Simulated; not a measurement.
Q: A nucleus of charge 92.5 with 90 electrons, configuration [Rn] 5f4. All-electron calculation, scalar-relativistic Kohn-Sham, PBE, spin-unpolarised, spherical densities, point nucleus. Program: a radial shooting solver on a logarithmic mesh with Libxc functionals. Some entries of the table are withheld. Estimate them.

| orbital | occ. | eigenvalue (eV) | <r> (bohr) | r(max) (bohr) |
|---|---|---|---|---|
| 1s | 2 | -117678.3 | 0.01352 | 0.008032 |
| 2s | 2 | -22061.33 | 0.05680 | 0.04785 |
| 2p | 6 | -18281.87 | 0.05304 | 0.04099 |
| 3s | 2 | -5592.024 | 0.1466 | 0.1355 |
| 3p | 6 | -4544.922 | 0.1510 | 0.1385 |
| 3d | 10 | -3647.790 | 0.1374 | 0.1132 |
| 4s | 2 | -1441.760 | 0.3173 | 0.3017 |
| 4p | 6 | (1) | 0.3422 | 0.3229 |
| 4d | 10 | -759.8175 | (2) | 0.3260 |
| 4f | 14 | -400.1633 | 0.3509 | 0.2830 |
| 5s | 2 | -333.5494 | 0.6598 | 0.6266 |
| 5p | 6 | -227.7769 | 0.7437 | 0.6969 |
| 5d | 10 | -117.4424 | 0.8737 | 0.7878 |
| 6s | 2 | -65.2670 | 1.458 | 1.336 |
| 6p | 6 | -40.1291 | 1.791 | 1.600 |
| 5f | 4 | -19.8827 | 1.430 | 1.045 |

A: 
(1) 4p eigenvalue (eV): -1100.013
(2) 4d <r> (bohr): 0.3550

Time and hardware: the calculation behind this took 0.21 s of wall time on one thread (processor not recorded).
